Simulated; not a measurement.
# Which is lower?

Two relaxed structures of CH3B2F, singlet (PBE0-D4/def2-TZVP; forces vanish, vibrations not checked).

A:

B1  (0.934, -0.020, -0.448)
C2  (-0.540, 0.173, -0.411)
B3  (0.369, -0.275, 0.932)
F4  (-0.070, -0.507, 2.137)
H5  (1.690, 0.096, -1.345)
H6  (-1.125, 0.466, -1.282)
H7  (-1.258, 0.067, 0.417)
(Å)

B:

```
7
angstrom
B -0.0523 0.2089 -0.8591
C -0.9078 0.0405 0.2919
B 0.4174 -0.2252 0.7426
F 1.2861 -0.5515 1.6821
H 1.1509 -0.0432 -0.4020
H 0.0519 0.4679 -2.0126
H -1.9463 0.1027 0.5570
```

Program: an electronic-structure code. Basis: def2-TZVPP. Cores are frozen in the correlated methods. B3LYP uses VWN-RPA correlation.

Task: Which structure is lower at CCSD(T), and by how much? (Judge from chemistry; the value comes from the calculation.)

Result: By the calculation: B, by 1.165 eV (electronic energy, against the other). By their contacts, A is CH₃B₂F ([F][B]1[BH][CH2]1) and B is CH₃B₂F ([F][B]12[H][BH]1[CH]2).

All methods give the same order:

```
   method  E(B) − E(A) (eV)
   PBE-D4            -1.091
r2SCAN-D4            -1.132
  PBE0-D4            -1.171
 B3LYP-D4            -1.165
  wB97M-V            -1.159
       HF            -1.370
      MP2            -1.182
     CCSD            -1.204
  CCSD(T)            -1.165
```

The T1 diagnostic stays at or below 0.013.

Labels in which every atom is bracketed show which atoms are joined, not bond orders.

For scale, one of the runs: CCSD(T)/def2-TZVPP, 166 basis functions, launched by `dft run in.yaml --threads 2 --pin off --events-out ev --progress --plain --max-ram 4352MiB`. Time: 13 s of wall clock on 2 CPU threads of an Intel Xeon 6975P-C; the host was shared. Peak host memory: 1.5 GiB.
